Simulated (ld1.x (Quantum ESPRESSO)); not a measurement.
# tungsten TM: all-electron and pseudo phase curves

* Element: W (Z = 74)
* Generator: ld1.x (Quantum ESPRESSO) 7.5
* Type: norm-conserving Troullier–Martins (Kleinman–Bylander form)
* Functional: PBE
* Relativity: scalar-relativistic
* Frozen core: [Kr] 4d10 4f14
* Valence charge: 14
* Reference configuration: 5s2 5p6 5d4 6s1 6p0 (charge +1)
* Partial waves: 5s (bound): rc 1.20 bohr; 5p (bound): rc 1.70 bohr; 5d (bound): rc 1.65 bohr
* Local potential: all-electron potential smoothed inside 1.55 bohr (lloc = -1)
* Core correction: a·sin(br)/r model core inside 1.10 bohr

Occupied shells without a wave of their own: 6s. They enter only through the test configuration that unscreens the potential, and ld1.x also counts them in the model core charge.

The phase is arctan(r·u′/u) with u = r·R(r), unwrapped; energies in Ry, scanned from -8 to 5 Ry. A pole is an energy at which the radial function vanishes at the test radius. The pseudo phase is shifted by a multiple of π to meet the all-electron one at the reference energy, and phase errors are pseudo minus all-electron; the curves can meet again beyond the range given. Levels narrower than the energy grid can be missing from the lists of poles.

| channel | radius (bohr) | reference energy (Ry) | poles, all-electron | poles, pseudo | unbroken range about the reference energy with phases within 0.05 rad | phase error 1 Ry above the reference energy (rad) |
| --- | --- | --- | --- | --- | --- | --- |
| s | 1.85 | -6.36 | -5.83 | -5.82 | below 0.8 | +0.001 |
| p | 1.85 | -3.73 | -2.61 | -2.61 | below 2.2 | -0.001 |
| d | 1.85 | -0.86 | 1.94 | 1.90 | the whole range | -0.001 |

ld1.x takes every shell without a wave as core, so the model core holds the 6s electrons as well and exchange and correlation see them twice. This cancels in the reference configuration, but the file is broken for other ones, and its errors say nothing about a proper core correction.

Phases in the d channel:

```csv
E (Ry),all-electron,pseudo
-8.00,1.357,1.357
-7.52,1.348,1.348
-7.04,1.338,1.338
-6.56,1.327,1.326
-6.08,1.313,1.313
-5.60,1.297,1.297
-5.12,1.278,1.277
-4.64,1.254,1.253
-4.16,1.224,1.223
-3.68,1.183,1.183
-3.20,1.127,1.126
-2.72,1.042,1.041
-2.24,0.901,0.900
-1.76,0.634,0.633
-1.28,0.095,0.094
-0.80,-0.621,-0.621
-0.32,-1.064,-1.064
0.16,-1.283,-1.284
0.64,-1.405,-1.407
1.12,-1.484,-1.486
1.60,-1.539,-1.542
2.08,-1.582,-1.586
2.56,-1.618,-1.623
3.04,-1.650,-1.656
3.52,-1.679,-1.688
4.00,-1.709,-1.720
4.48,-1.740,-1.755
4.96,-1.774,-1.795
```

Timing: the run behind this needed 3 s (wall time) on one thread (processor not recorded).
